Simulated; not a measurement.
Pulling on the In1–H2 bond in H6InN (SMILES N.[InH3]) (multiplicity 1 held, fragments rigid). Energies count from the point at 1.741 Å.
Geometry at that point (charge 0, multiplicity 1):
```xyz
8

In    -0.3196    -0.0495     0.2361
H      0.5399    -0.8025     1.5501
H     -0.7235     1.6402     0.3527
H     -1.2110    -1.0539    -0.8723
N      1.6192     0.2510    -1.1964
H      1.3560     0.6955    -2.0691
H      2.0478    -0.6421    -1.4135
H      2.3147     0.8332    -0.7427
```

U- levels take the lowest unrestricted solution at each point, which mixes spins at long bonds. Active spaces are followed from a long bond inwards. Levels need not reach the same state.

Frozen-core correlation. Filled d and f shells under p-block atoms count as core.

Run with an electronic-structure code (Gaussian basis) for Hartree–Fock, density functionals and correlated methods.  In def2 rows elements past Kr take small-core potentials, without spin–orbit coupling.

Energies in kcal/mol.

```csv
R (Å),U-MP2/def2-TZVPP,U-SCS-MP2/def2-TZVPP,U-CCSD/def2-TZVPP,"FIC-MRCISD+Q on CASSCF(2,2)/def2-TZVPP"
1.393,29.2,29.4,29.8,29.9
1.567,6.1,6.2,6.4,6.4
1.741,0.0,0.0,0.0,0.0
1.915,2.8,2.7,2.3,2.4
2.090,10.0,9.7,9.0,9.0
2.351,24.1,23.6,22.1,22.0
2.612,42.9,43.4,35.8,35.1
3.047,62.3,64.4,55.4,53.4
3.483,69.3,72.0,68.2,65.6
4.005,72.2,75.1,74.5,73.1
4.702,73.2,76.1,76.2,76.4
5.572,73.4,76.3,76.5,77.1
```

Doubts at one or more of the structures used: a spin-contaminated determinant (U-MP2/def2-TZVPP, U-SCS-MP2/def2-TZVPP, U-CCSD/def2-TZVPP); T1 above 0.05 (U-CCSD/def2-TZVPP).

The program is a code for electronic structure.
